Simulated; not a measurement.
Reactions of `[CH3][GeH2][Se]C`.

Calculated with an electronic-structure code (gas phase, PBE0-D4/def2-TZVP geometries, no zero-point term in ΔE). CCSD(T)/CBS adds triple-zeta CCSD(T) − MP2 to the extrapolated MP2 energy (def2 sets, frozen cores). This one scheme is used for every species, atoms too. DFT in def2-TZVPP. B3LYP here is the variant with VWN-RPA as its local correlation; programs differ in this. No spin–orbit coupling; open shells (•) take unrestricted orbitals. Spin–orbit coupling would lower the free atoms: a little for C; clearly for Ge, Se. def2 core potentials past Kr. Bonds to Au, Ge, Se, Zn are less sure, by a few kJ/mol each and by 10 to 20 or more in all where they break to atoms, as the def2 sets lack core-valence functions. Scalar relativity is left out up to krypton. One conformer a species, not always the lowest.

| reaction | B3LYP-D4 (kcal/mol) | CCSD(T)/CBS(def2) (kcal/mol) |
| --- | --- | --- |
| `[CH3][GeH2][Se]C` + `[CH3][Zn][F]` → `C[CH2][Zn][F]` + `[CH3][GeH2][SeH]` | 2.9 | 3.0 |
| `[CH3][GeH2][Se]C` → `[CH2]` (triplet) + `[CH3][GeH2][SeH]` | 100.8 | 102.5 |
| `[CH3][GeH2][Se]C` → 2 C• + Ge• + 8 H• + Se• | 954.2 | 959.8 |
| `[CH3][GeH2][Se]C` + `[F][Al]([SH])[Cl]` → `C[Se][Al]([F])[Cl]` + `[CH3][GeH2][SH]` | 2.1 | 2.2 |
| `[CH3][GeH2][Se]C` + `[OH][Au]` → `C[O][Au]` + `[CH3][GeH2][SeH]` | 9.9 | 12.4 |
| `[CH3][GeH2][Se]C` → `[CH3][GeH]` + `C[SeH]` | 50.4 | 54.2 |
| `[CH3][GeH2][Se]C` + `B1CO[SiH2]1` → `[CH3][GeH2][SeH]` + `CC1B[SiH2]O1` | -3.9 | -4.4 |
| `[CH3][GeH2][Se]C` + `[CH3][GeH]([F])[Cl]` → `C[Se][Ge]([CH3])([F])[Cl]` + `[CH3][GeH3]` | -1.8 | -0.9 |
| `[CH3][GeH2][Se]C` + `C#CO` → `C#C[O][GeH2][CH3]` + `C[SeH]` | 1.6 | 2.5 |
| `[CH3][GeH2][Se]C` + `NB(O)Cl` → `C[Se][GeH2][OH]` + `CB(N)Cl` | 15.6 | 16.0 |

Largest T1 diagnostic: 0.033, for `C[O][Au]`, so its coupled-cluster energy is less sure.

Wall-clock times of runs on species here (3 to 12 atoms): PBE0-D4/def2-TZVPP single point (22 runs), 0.45 to 8.5 s each on 2 to 4 threads, plus one NVIDIA H100 GPU for one of the runs; PBE0-D4/def2-TZVP vibrational analysis (19 runs), 1.9 s to 7.1 min each on 2 to 4 threads. They ran on various AMD EPYC, Arm Neoverse and Intel Xeon processors (where recorded). Some hosts and some GPUs were shared with other jobs. The program was a development build.
